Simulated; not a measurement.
Reactions of CH2BFS (`FB1CS1`).

Computed with an electronic-structure code on PBE0-D4/def2-TZVP structures; ΔE is electronic, products minus reactants. CCSD(T)/CBS adds triple-zeta CCSD(T) − MP2 to the extrapolated MP2 energy (def2 sets, frozen cores). This one scheme is used for every species, atoms too. DFT in def2-TZVPP. Open shells (•) are unrestricted, without spin–orbit coupling. Spin–orbit coupling would lower the free atoms: a little for B, C, F, S. def2 core potentials past Kr. For Ga, Mg, Te outer-core shells are correlated without core-valence functions, so the limit isn't a true one: a few kJ/mol of doubt a bond, and 10 to 20 or more in all where bonds break to atoms. Scalar relativity is left out up to krypton. Each species was taken in one conformer, which may not be the lowest.

| reaction | CCSD(T)/CBS(def2) (kJ/mol) |
| --- | --- |
| `FB1CS1` + `N=C([SiH3])[TeH]` → `[TeH]B1CS1` + `N=C(F)[SiH3]` | 66 |
| `FB1CS1` + H₂ → `B1CS1` + H–F | ? |
| `FB1CS1` + `[NH2][GaH2]` → `[GaH2][NH]B1CS1` + H–F | 0 |
| `FB1CS1` + NH₃ → `NB1CS1` + H–F | ? |
| `FB1CS1` + H₂O → `OB1CS1` + H–F | ? |
| `FB1CS1` → B• + C• + F• + 2 H• + S• | 2417 |
| `FB1CS1` + H₂Te → `[TeH]B1CS1` + H–F | 40 |
| `FB1CS1` + `[NH2][Mg][Cl]` → `ClB1CS1` + `[NH2][Mg][F]` | 57 |
| `FB1CS1` + HCl → `ClB1CS1` + H–F | 32 |

Question: Fill in the missing values. (An estimate is asked.)

Answer: Computed: `FB1CS1` + H₂ → `B1CS1` + H–F: +85.4 kJ/mol; `FB1CS1` + NH₃ → `NB1CS1` + H–F: +2.6 kJ/mol; `FB1CS1` + H₂O → `OB1CS1` + H–F: +3.1 kJ/mol.

Largest T1 diagnostic: 0.016, for `B1CS1`.

Wall times of runs on species here (2 to 10 atoms): PBE0-D4/def2-TZVPP single point (18 runs), 0.05 to 5.5 s each on 2 to 4 threads; PBE0-D4/def2-TZVP vibrational analysis (17 runs), 0.15 s to 2.6 min each on 2 to 4 threads, plus one NVIDIA H100 GPU for one of the runs. They ran on various AMD EPYC, Arm Neoverse and Intel Xeon processors (where recorded). Some hosts and some GPUs were shared with other jobs. The program was a development build.
